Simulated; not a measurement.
Md4+, configuration [Xe] 4f14 5d10 5f11 6s1 6p6 7p1 (not the ground configuration).

All-electron calculation, scalar-relativistic Kohn-Sham, exchange-only B88, spin-polarised, spherical densities, finite nucleus; open shells are filled with parallel spins first (spin-orbit coupling, left out, can overturn this in heavy ions); Fermi nuclear charge, rms radius 5.89 fm (estimated from 0.836 A^(1/3) + 0.57 fm). Program: a radial shooting solver on a logarithmic mesh with Libxc functionals.

Energy parts (hartree):
total: -35598.0270
kinetic: 43745.0496
electron-nucleus: -91661.6466
Hartree: 12873.1802
exchange: -554.6102

Orbitals (lengths in bohr, moments of r in powers of bohr; r(max) is where P^2 peaks):
| orbital | occ. | eigenvalue (hartree) | <r^4> | r(max) |
|---|---|---|---|---|
| 1s up | 1 | -5375.628 | 1.170e-07 | 0.006776 |
| 1s down | 1 | -5375.624 | 1.170e-07 | 0.006776 |
| 2s up | 1 | -1044.764 | 0.00001524 | 0.04154 |
| 2s down | 1 | -1044.761 | 0.00001524 | 0.04154 |
| 2p up | 3 | -836.3096 | 0.00001546 | 0.03659 |
| 2p down | 3 | -836.3065 | 0.00001546 | 0.03659 |
| 3s up | 1 | -272.9194 | 0.0005362 | 0.1184 |
| 3s down | 1 | -272.8986 | 0.0005361 | 0.1184 |
| 3p up | 3 | -216.2564 | 0.0006936 | 0.1237 |
| 3p down | 3 | -216.2343 | 0.0006935 | 0.1237 |
| 3d up | 5 | -173.9943 | 0.0005439 | 0.1016 |
| 3d down | 5 | -173.9763 | 0.0005438 | 0.1016 |
| 4s up | 1 | -74.62265 | 0.01035 | 0.2626 |
| 4s down | 1 | -74.60708 | 0.01034 | 0.2626 |
| 4p up | 3 | -56.18567 | 0.01517 | 0.2854 |
| 4p down | 3 | -56.17168 | 0.01517 | 0.2854 |
| 4d up | 5 | -40.08380 | 0.01860 | 0.2879 |
| 4d down | 5 | -40.06808 | 0.01858 | 0.2879 |
| 4f up | 7 | -23.90671 | 0.01866 | 0.2457 |
| 4f down | 7 | -23.88451 | 0.01862 | 0.2458 |
| 5s up | 1 | -18.81028 | 0.1662 | 0.5332 |
| 5s down | 1 | -18.74631 | 0.1654 | 0.5328 |
| 5p up | 3 | -12.87447 | 0.2835 | 0.5981 |
| 5p down | 3 | -12.79441 | 0.2816 | 0.5975 |
| 5d up | 5 | -7.32307 | 0.5321 | 0.6654 |
| 5d down | 5 | -7.22781 | 0.5285 | 0.6643 |
| 5f up | 7 | -2.22581 | 2.341 | 0.7926 |
| 5f down | 4 | -2.12081 | 2.422 | 0.7898 |
| 6s up | 1 | -4.23148 | 3.477 | 1.102 |
| 6s down | 0 | -4.12510 | 3.559 | 1.103 |
| 6p up | 3 | -2.74431 | 8.024 | 1.318 |
| 6p down | 3 | -2.66157 | 8.261 | 1.327 |
| 6d up | 0 | -1.45744 | 31.20 | 1.738 |
| 6d down | 0 | -1.39763 | 30.53 | 1.752 |
| 6f up | 0 | -0.67299 | 304.0 | 3.232 |
| 7s up | 0 | -1.39009 | 80.35 | 2.454 |
| 7s down | 0 | -1.32177 | 77.99 | 2.434 |
| 7p up | 1 | -1.04009 | 178.5 | 3.051 |

The highest occupied level is 7p up at -28.302 eV. The configuration is held as typed, so some empty levels lie below it. The spin density at the nucleus is 3984 e/bohr^3 (1s 10, 2s 1, 3s -18, 4s 18, 5s -62, 6s 4035).

Run time: the run behind this took 0.4 s on one thread (processor not recorded).
